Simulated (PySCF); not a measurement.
Compound: C7H13P.
SMILES: `C=CPC1CCCC1`

The closed-shell ground state was solved at several levels (PySCF, density fitting, gas phase, non-relativistic). Geometry: PBE0-D3(BJ)/def2-SVP, one conformer, isolated molecule.

```tsv
level	basis functions	HOMO (eV)	LUMO (eV)	gap (eV)	dipole (D)
wB97X-D/pcSseg-1	208	-8.37	1.59	9.96	1.38
PBE0/pcSseg-1	208	-6.55	-0.20	6.35	1.37
```

Problem. What might wB97X-D/def2-SVPD (268 basis functions) give for the same quantities?

Solution. HOMO -8.34 eV, LUMO 1.52 eV, gap 9.86 eV, dipole 1.41 D.

Problem. Over all these levels, which gives the widest orbital gap and which the narrowest?

Solution. wB97X-D/pcSseg-1 (range-separated hybrid) has the widest, 9.96 eV, and PBE0/pcSseg-1 (global hybrid, 25 % exact exchange) the narrowest, 6.35 eV. The two share the basis. From the narrowest to the widest the HOMO moves by -1.82 eV and the LUMO by +1.79 eV.

Problem. How far do the dipole and the HOMO energy spread over the levels?

Solution. The dipole runs from 1.37 to 1.41 D (mean 1.39 D) and the HOMO from -8.37 to -6.55 eV.

Wall times with 21 atoms in the input: PBE0/pcSseg-1 NMR shielding, 26 s; wB97X-D/pcSseg-1 NMR shielding, 32 s; TDDFT wB97X-D/def2-SVPD, 2.3 min. They ran on one thread of Intel Xeon 6975P-C. This isn't a like-for-like benchmark. The hosts were shared, so the times are rough.
